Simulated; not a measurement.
Reactions of `C[O][Ga]([NH2])[F]`.

Computed with an electronic-structure code on PBE0-D4/def2-TZVP structures; ΔE is electronic, products minus reactants. CCSD(T)/CBS is the MP2 limit (def2-TZVPP, def2-QZVPP) plus CCSD(T) − MP2 in def2-TZVPP, frozen cores. This one scheme is used for every species. DFT in def2-TZVPP. B3LYP here is the variant with VWN-RPA as its local correlation; programs differ in this. Elements past krypton have def2 core potentials. For Br, Ga, Ge, Hf, Sn outer-core shells are correlated without core-valence functions, which leaves a few kJ/mol of doubt a bond. Scalar relativity is left out up to krypton. Each species was taken in one conformer, which may not be the lowest.

| reaction | CCSD(T)/CBS(def2) (eV) |
| --- | --- |
| `C[O][Ga]([NH2])[F]` + `CC1BN1` → `C[O][Ga]([CH3])[F]` + `NC1BN1` | 0.58 |
| `C[O][Ga]([NH2])[F]` + `O=C[SiH](O)S` → `[NH2][Ga]([F])[SH]` + `CO[SiH](O)C=O` | -0.86 |
| `C[O][Ga]([NH2])[F]` + `[CH3][Sn]([CH3])([F])[Cl]` → `C[O][Ga]([NH2])[Cl]` + `[CH3][Sn]([CH3])([F])[F]` | -0.05 |
| `C[O][Ga]([NH2])[F]` + `F[SiH2][O][GeH3]` → `C[O][Ga]([F])[F]` + `N[SiH2][O][GeH3]` | 0.69 |
| `C[O][Ga]([NH2])[F]` + silicon tetrachloride → `[NH2][Ga]([F])[Cl]` + `CO[Si](Cl)(Cl)Cl` | -0.90 |
| `C[O][Ga]([NH2])[F]` + `S[Si]S` → `C[O][Ga]([F])[SH]` + `N[Si]S` | -0.55 |
| `C[O][Ga]([NH2])[F]` + `[CH3][Hf]([OH])([F])[Br]` → `C[O][Ga]([CH3])[NH2]` + `[OH][Hf]([F])([F])[Br]` | ? |
| `C[O][Ga]([NH2])[F]` + `[AlH2][CH2][GeH3]` → `[NH2][Ga]([F])[GeH3]` + `CO[CH2][AlH2]` | ? |
| `C[O][Ga]([NH2])[F]` + `NC#CN` → `[NH2][Ga]([NH2])[F]` + `COC#CN` | ? |
| `C[O][Ga]([NH2])[F]` + `[SiH3][O][GaH][SH]` → `[NH2][Ga]([F])[O][SiH3]` + `C[O][GaH][SH]` | 0.01 |

**Question.** Fill in the missing values. (Estimate.)

**Answer.** Computed: `C[O][Ga]([NH2])[F]` + `[CH3][Hf]([OH])([F])[Br]` → `C[O][Ga]([CH3])[NH2]` + `[OH][Hf]([F])([F])[Br]`: -1.33 eV; `C[O][Ga]([NH2])[F]` + `[AlH2][CH2][GeH3]` → `[NH2][Ga]([F])[GeH3]` + `CO[CH2][AlH2]`: +1.03 eV; `C[O][Ga]([NH2])[F]` + `NC#CN` → `[NH2][Ga]([NH2])[F]` + `COC#CN`: +0.43 eV.

Largest T1 diagnostic: 0.015, for `S[Si]S`.

Wall-clock times of runs on species here (5 to 13 atoms): PBE0-D4/def2-TZVPP single point (31 runs), 0.9 to 7.5 s each on 2 to 4 threads, plus one NVIDIA H100 GPU for 2 of the runs; PBE0-D4/def2-TZVP vibrational analysis (23 runs), 22 s to 5.2 min each on 2 to 4 threads, plus one NVIDIA H100 GPU for 5 of the runs. They ran on various AMD EPYC, Arm Neoverse and Intel Xeon processors (where recorded). Some hosts and some GPUs were shared, so the times are rough. The program was a development build.
